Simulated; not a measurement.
Consider the formal exchange of groups at the Si–B bond: `B[SiH](C)BF` + `CCF` → `B[SiH2]C` + `CC(F)BF`.

Computed with an electronic-structure code on PBE0-D4/def2-TZVP structures; ΔE is electronic, products minus reactants. CCSD(T)/CBS adds triple-zeta CCSD(T) − MP2 to the extrapolated MP2 energy (def2 sets, frozen cores). Functionals use def2-TZVPP. B3LYP here is the variant with VWN-RPA as its local correlation; programs differ in this. Each species was taken in one conformer, which may not be the lowest.

```json
{"level": "r2SCAN-D4", "ΔE (kcal/mol)": "-3.1", "difference from CCSD(T)/CBS": "0.9"}
{"level": "B3LYP-D4", "ΔE (kcal/mol)": "-3.7", "difference from CCSD(T)/CBS": "0.3"}
{"level": "ωB97X-V", "ΔE (kcal/mol)": "-4.6", "difference from CCSD(T)/CBS": "-0.6"}
{"level": "ωB97M-V", "ΔE (kcal/mol)": "-5.2", "difference from CCSD(T)/CBS": "-1.2"}
{"level": "B2PLYP", "ΔE (kcal/mol)": "-4.4", "difference from CCSD(T)/CBS": "-0.4"}
{"level": "PBE", "ΔE (kcal/mol)": "-1.3", "difference from CCSD(T)/CBS": "2.7"}
{"level": "r2SCAN", "ΔE (kcal/mol)": "-3.1", "difference from CCSD(T)/CBS": "0.9"}
{"level": "PBE0", "ΔE (kcal/mol)": "-2.8", "difference from CCSD(T)/CBS": "1.2"}
{"level": "B3LYP", "ΔE (kcal/mol)": "-3.9", "difference from CCSD(T)/CBS": "0.1"}
{"level": "MP2/def2-TZVPP", "ΔE (kcal/mol)": "-4.9", "difference from CCSD(T)/CBS": "-0.9"}
{"level": "CCSD/def2-TZVPP", "ΔE (kcal/mol)": "-4.6", "difference from CCSD(T)/CBS": "-0.6"}
{"level": "MP2/def2-QZVPP", "ΔE (kcal/mol)": "-4.8", "difference from CCSD(T)/CBS": "-0.8"}
{"level": "SCS-MP2/def2-QZVPP", "ΔE (kcal/mol)": "-5.0", "difference from CCSD(T)/CBS": "-1.0"}
{"level": "HF/CBS(def2)", "ΔE (kcal/mol)": "-6.8", "difference from CCSD(T)/CBS": "-2.8"}
{"level": "MP2/CBS(def2)", "ΔE (kcal/mol)": "-4.8", "difference from CCSD(T)/CBS": "-0.8"}
{"level": "CCSD/CBS(def2)", "ΔE (kcal/mol)": "-4.5", "difference from CCSD(T)/CBS": "-0.5"}
{"level": "CCSD(T)/CBS", "ΔE (kcal/mol)": "-4.0", "difference from CCSD(T)/CBS": "0"}
```

Largest T1 diagnostic among the species: 0.014.

In def2-TZVPP, CCSD(T) changes the Hartree–Fock value by +2.7 kcal/mol (the triples alone add +0.5 kcal/mol) and MP2 changes it by +1.9 kcal/mol. From PBE to PBE0 (25 % exact exchange), in def2-TZVPP and without D4, ΔE moves by −1.5 kcal/mol.

CCSD(T)/CBS has its own doubt, a few kJ/mol and more with outer-core shells, so smaller differences from it don't rank the levels.

Wall-clock times of runs on species here (8 to 12 atoms): PBE0-D4/def2-TZVPP single point (4 runs), 1.6 to 3.4 s each on 2 to 4 threads; r2SCAN-D4/def2-TZVPP single point (4 runs), 3 to 6 s each on 2 to 4 threads; B97M-V/def2-TZVPP single point (2 runs), 5.5 to 8 s each on 2 threads; wB97M-V/def2-TZVPP single point (4 runs), 6.5 to 14 s each on 2 to 4 threads; PBE0-D4/def2-TZVP relaxation (4 runs), 9.5 to 52 s each on 2 to 4 threads; CCSD(T)/def2-TZVPP single point (4 runs), 9.5 s to 3.6 min each on 2 to 4 threads. They ran on Arm Neoverse V1 or Arm Neoverse V2 (where recorded). Some hosts were shared, so the times are rough. The program was a development build.
